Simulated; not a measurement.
Results of a calculation; reference values are marked as such.
Q: The mean radii <r> (bohr) of the occupied orbitals of an atom or ion are listed with their occupations. Code: a radial shooting solver on a logarithmic mesh with Libxc functionals. Model: Dirac Kohn-Sham, relativistic LDA (MacDonald-Vosko exchange, VWN5 correlation), spin-unpolarised, spherical densities, finite nucleus; Fermi nuclear charge, rms radius of each element as measured or else 0.836 A^(1/3) + 0.57 fm.

| orbital | occ. | <r> |
|---|---|---|
| 1s1/2 | 2 | 0.01460 |
| 2s1/2 | 2 | 0.05865 |
| 2p1/2 | 1 | 0.04739 |

Name the element and its charge. Open shells, if any, fill j = l - 1/2 first.

A: Z = 88, radium, charge +83: Ra83+ in [He] 2s2 2p1. The 1s radius gives Z: for a bare nucleus <r> = (2 gamma + 1)/(2Z) with gamma = sqrt(1 - (Z/c)^2), 0.01439 bohr for Z = 88, and screening makes it slightly larger (0.01460 here). The occupations add up to 5, and the charge is Z minus that.

Timing: the run behind this took 0.04 s of wall time on one thread (processor not recorded).
